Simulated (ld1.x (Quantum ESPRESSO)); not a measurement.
Pseudopotential generation for Kr (Z = 36): RRKJ, PBE, fully relativistic.

ld1.x (Quantum ESPRESSO) 7.5 was run on this input:

```
&input
   title='Kr', zed=36., rel=2, dft='PBE', iswitch=3,
   config='[Ar] 3d10 4s2 4p5.5', rel_dist='average',
   nld=3, rlderiv=1.60, eminld=-4.0, emaxld=5.0, deld=0.02
 /
 &inputp
   pseudotype=2, tm=.false., lloc=-2, rcloc=0.95,
   nlcc=.true., rcore=0.75,
   file_pseudopw='Kr.UPF', file_wfcaegen='ae.wfc', file_wfcncgen='nc.wfc', file_beta='beta', file_chi='chi'
 /
2
4S  1  0   2.00   0.00  1.05  1.05  0.0
4P  2  1   5.50   0.00  1.45  1.45  0.0
 &test
   configts(1)='4s2 4p5.5'
 /
```

Command:

```bash
ld1.x < Kr.in > Kr.out
```

The program printed (shortened: banner, matrices, multipoles, cross overlaps and the repeated all-electron block are left out):

```
[... start of the log left out ...]
     ------------------------ End of All-electron run ------------------------

     --------------------- Generating NC pseudopotential ---------------------

      Generating local potential from pseudized AE potential:
      Matching radius rcloc =   0.9500
      Enforcing V''(0)=0 (lloc=-2)

      Local pseudo, rcloc= 0.943 Estimated cut-off energy=    34.98 Ry

      Computing core charge for nlcc:

       r > 0.75 : true rho core
       r < 0.75 : rho core = a sin(br)/r    a=  37.82  b=   3.43

      Integrated core pseudo-charge :  11.87

     Fully relativistic calculation: |psi|^2

     Wfc 4S LC norm =  0.99986695 SC norm =  0.00012537 missing  0.00000769

     Wfc 4P LC norm =  0.99990508 SC norm =  0.00009433 missing  0.00000059

     Wfc 4P LC norm =  0.99990885 SC norm =  0.00007769 missing  0.00001346
     Message from routine compute phi:
     negative determinant

      ld=   1.298948 f2ae  4.502164 faenor  0.152346
           0        1218        1217   101.13750853700996

 %%%%%%%%%%%%%%%%%%%%%%%%%%%%%%%%%%%%%%%%%%%%%%%%%%%%%%%%%%%%%%%%%%%%%%%%%%%%%%
     Error in routine compute_chi (1):
     n is too large
 %%%%%%%%%%%%%%%%%%%%%%%%%%%%%%%%%%%%%%%%%%%%%%%%%%%%%%%%%%%%%%%%%%%%%%%%%%%%%%

     stopping ...
```

The run stopped because the Bessel-function wave could not be built (negative determinant in compute_phi), and the routine for χ then failed on it.

The run took about 0.14 s on one core of a shared server CPU.
